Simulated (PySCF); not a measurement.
Ga(SeMe2)H3, C2H9GaSe.
Geometry (PBE0-D3(BJ)/def2-SVP, Å), atoms numbered from 1 in this order:
```
atom  x, y, z in Å
Ga1    0.5779    0.8022   -1.8755
Se2    0.4776    0.6715    0.7296
C3     0.9437   -1.2007    0.9145
C4    -1.4433    0.4855    0.8993
H5     0.4121   -1.7841    0.1511
H6     0.6962   -1.5470    1.9264
H7     2.0263   -1.2775    0.7490
H8    -1.8100   -0.2186    0.1405
H9    -1.6963    0.1467    1.9123
H10   -1.8765    1.4781    0.7190
H11    2.1430    0.7064   -2.0636
H12   -0.1397    2.1967   -2.0630
H13   -0.2803   -0.5113   -2.1174
```

Level of theory: PySCF 2.14.0, density-fitted response routines, TDDFT PBE0/def2-SVPD, vertical, gas phase, core orbitals frozen in the response. Relativistic effects, spin–orbit coupling among them, are left out although an element past zinc is present.

Ground-to-excited transition dipoles (e·a0, same axes as the geometry; the sign carries no meaning), for the states with f of 0.002 or more among the lowest 7:

```csv
state,E (eV),μx,μy,μz
S1,5.649,0.104,-0.071,-0.002
S2,6.220,0.127,-0.078,0.005
S3,6.279,-0.053,-0.098,-0.114
S4,6.412,0.034,0.046,-0.248
S5,6.464,-0.002,0.018,0.951
S6,6.482,-0.043,0.023,-0.237
S7,6.628,0.071,0.102,-0.109
```

Question: Work out the oscillator strengths.

Answer: f = (2/3) ΔE |μ|² with ΔE in hartree (27.2114 eV).

```json
{"state": "S1", "|μ|² (au)": "0.016", "|μ| (D)": "0.32", "f": "0.002"}
{"state": "S2", "|μ|² (au)": "0.022", "|μ| (D)": "0.38", "f": "0.003"}
{"state": "S3", "|μ|² (au)": "0.025", "|μ| (D)": "0.41", "f": "0.004"}
{"state": "S4", "|μ|² (au)": "0.065", "|μ| (D)": "0.65", "f": "0.010"}
{"state": "S5", "|μ|² (au)": "0.905", "|μ| (D)": "2.42", "f": "0.143"}
{"state": "S6", "|μ|² (au)": "0.059", "|μ| (D)": "0.62", "f": "0.009"}
{"state": "S7", "|μ|² (au)": "0.027", "|μ| (D)": "0.42", "f": "0.004"}
```

Question: Which bond between heavy atoms lies closest to the direction of the S5 transition dipole?

Answer: Ga1–Se2, at 5° from it; next Se2–C4 and Se2–C3 at 85°.

Question: What angle do the transition dipoles of S4 and S5 make?

Answer: |cos θ| = |μa·μb| / (|μa| |μb|) = 0.97, so θ ≈ 14° (taken between 0 and 90°, since the signs are arbitrary).

The TDDFT PBE0/def2-SVPD run behind this (13 atoms in its input) took 1.8 min of wall time on one thread of Intel Xeon at 2.5 GHz, with a peak memory of 0.88 GiB. The host was shared with other jobs, which can slow a run.
